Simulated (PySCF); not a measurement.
CH₅FS₂Si. Atoms are numbered in the order given.

```xyz
10

C      1.7545    -1.1064     0.2215
Si     0.2075    -0.0885     0.2710
F     -0.0807     0.3465     1.8102
S      0.5239     1.6224    -0.9607
S     -1.5812    -1.1316    -0.2650
H      1.6544    -1.9676     0.8991
H      1.9450    -1.4836    -0.7943
H      2.6214    -0.5071     0.5402
H     -0.7569     2.0439    -0.8748
H     -1.2529    -1.1787    -1.5748
```
Charge 0, spin multiplicity 1.

Coordinates come from a PBE0-D3(BJ)/def2-SVP optimisation. This is a generated structure with no PubChem entry under its InChIKey; it may be hypothetical. One conformer was computed; it need not be the lowest.

These are PBE/def2-TZVP (PySCF) values and carry that method's errors.

ESP charges are fitted to the potential on shells at 1.4 to 2.0 van der Waals radii. Atomic charges (e):

```json
[
 {"atom": "C1", "ESP fit": "-0.61", "meta-Löwdin": "-0.63", "Löwdin": "-0.45", "Mulliken": "-0.46", "IAO": "-0.76"},
 {"atom": "Si2", "ESP fit": "0.50", "meta-Löwdin": "1.03", "Löwdin": "-0.45", "Mulliken": "0.54", "IAO": "1.15"},
 {"atom": "F3", "ESP fit": "-0.22", "meta-Löwdin": "-0.48", "Löwdin": "0.02", "Mulliken": "-0.27", "IAO": "-0.52"},
 {"atom": "S4", "ESP fit": "-0.27", "meta-Löwdin": "-0.30", "Löwdin": "0.17", "Mulliken": "-0.30", "IAO": "-0.32"},
 {"atom": "S5", "ESP fit": "-0.26", "meta-Löwdin": "-0.30", "Löwdin": "0.16", "Mulliken": "-0.29", "IAO": "-0.32"},
 {"atom": "H6", "ESP fit": "0.18", "meta-Löwdin": "0.15", "Löwdin": "0.14", "Mulliken": "0.15", "IAO": "0.18"},
 {"atom": "H7", "ESP fit": "0.17", "meta-Löwdin": "0.15", "Löwdin": "0.14", "Mulliken": "0.14", "IAO": "0.17"},
 {"atom": "H8", "ESP fit": "0.21", "meta-Löwdin": "0.15", "Löwdin": "0.14", "Mulliken": "0.15", "IAO": "0.17"},
 {"atom": "H9", "ESP fit": "0.16", "meta-Löwdin": "0.12", "Löwdin": "0.06", "Mulliken": "0.17", "IAO": "0.12"},
 {"atom": "H10", "ESP fit": "0.15", "meta-Löwdin": "0.12", "Löwdin": "0.06", "Mulliken": "0.17", "IAO": "0.11"}
]
```

Computed Mayer and Wiberg (Löwdin basis) orders of the bonds:
```tsv
bond	Mayer	Wiberg
C1–Si2	1.00	1.24
Si2–F3	1.14	1.70
Si2–S4	1.19	1.64
Si2–S5	1.16	1.61
C1–H6	0.94	0.89
C1–H7	0.93	0.89
C1–H8	0.93	0.89
S4–H9	0.93	1.00
S5–H10	0.93	1.00
```
